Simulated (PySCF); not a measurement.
# Which setting was changed?

PySCF (NMR shieldings with GIAOs, density fitting), isolated neutral molecules in closed-shell states, PBE0-D3(BJ)/def2-TZVP geometries kept fixed through all settings. Starting from B97-2/pcSseg-2, one thing was changed at a time: the functional to KT3, the functional to wB97X-D, the functional to PBE0.

Changes against B97-2/pcSseg-2 in 4 molecules:

```
  molecule  changed to  HOMO energy (eV)  mean 17O shielding (ppm)  mean 1H shielding (ppm)  mean 13C shielding (ppm)
ONc1ccccc1         KT3             +0.79                     -12.6                    +0.16                      +6.5
ONc1ccccc1     wB97X-D             -1.99                      +4.5                    -0.09                      -3.8
ONc1ccccc1        PBE0             -0.24                      +1.8                    -0.17                      -2.1
CCCC(=O)Cl         KT3             +1.08                     +30.0                    -0.06                      -0.7
CCCC(=O)Cl     wB97X-D             -2.13                     -20.1                    +0.03                      +0.2
CCCC(=O)Cl        PBE0             -0.28                     -14.9                    -0.11                      +0.1
   CCN=C=O         KT3             +1.02                       0.0                    -0.07                      -0.2
   CCN=C=O     wB97X-D             -2.10                      +0.1                    +0.04                      -0.2
   CCN=C=O        PBE0             -0.26                      -2.0                    -0.10                      +0.1
COc1ccncc1         KT3             +0.98                     -12.2                    +0.11                      +5.3
COc1ccncc1     wB97X-D             -2.02                      +7.5                    -0.05                      -3.1
COc1ccncc1        PBE0             -0.25                      +0.8                    -0.15                      -1.8
```

For `C=CC(N)=O` the B97-2/pcSseg-2 run gave HOMO energy -7.20 eV, mean 17O shielding -38.6 ppm, mean 1H shielding 25.88 ppm, mean 13C shielding 37.6 ppm. The changed runs lost their labels:

```
run  HOMO energy (eV)  mean 17O shielding (ppm)  mean 1H shielding (ppm)  mean 13C shielding (ppm)
  A             -9.43                     -48.3                    25.83                      33.6
  B             -7.51                     -46.7                    25.72                      35.1
  C             -6.03                     -20.2                    26.01                      45.1
```

Task: Which run belongs to which change?

Result: A: wB97X-D; B: PBE0; C: KT3.

```csv
run,"change of HOMO energy (eV), here / mean of the others","change of mean 17O shielding (ppm), here / mean of the others","change of mean 1H shielding (ppm), here / mean of the others","change of mean 13C shielding (ppm), here / mean of the others",next best match
A,-2.23 / -2.06,-9.7 / -2.0,-0.05 / -0.02,-4.0 / -1.7,PBE0
B,-0.31 / -0.26,-8.1 / -3.6,-0.16 / -0.13,-2.5 / -0.9,KT3
C,+1.17 / +0.97,+18.4 / +1.3,+0.13 / +0.04,+7.5 / +2.7,PBE0
```

Each run is given to the change whose mean effect on the other molecules lies nearest, every quantity measured in units of its scatter between molecules.

Task: Would one quantity have been enough? Give each run to the change with the nearest mean effect on that quantity alone.

Result: HOMO energy: 3 of 3 runs rightly; mean 1H shielding: 3 of 3 runs rightly; mean 17O shielding: 2 of 3 runs rightly; mean 13C shielding: 2 of 3 runs rightly.

Only sets that this rule tells apart clearly are shown.

Wall-clock times with 10 to 15 atoms in the input: B97-2/pcSseg-2 NMR shielding (5 runs), 25 to 94 s each; PBE0/pcSseg-2 NMR shielding (5 runs), 26 s to 2.3 min each; wB97X-D/pcSseg-2 NMR shielding (5 runs), 30 s to 2.4 min each; KT3/pcSseg-2 NMR shielding (5 runs), 34 s to 2.2 min each. They ran on 1 to 2 threads of various AMD EPYC, Arm Neoverse and Intel Xeon processors. The times give a sense of scale, and aren't a controlled comparison. The hosts were shared with other jobs.
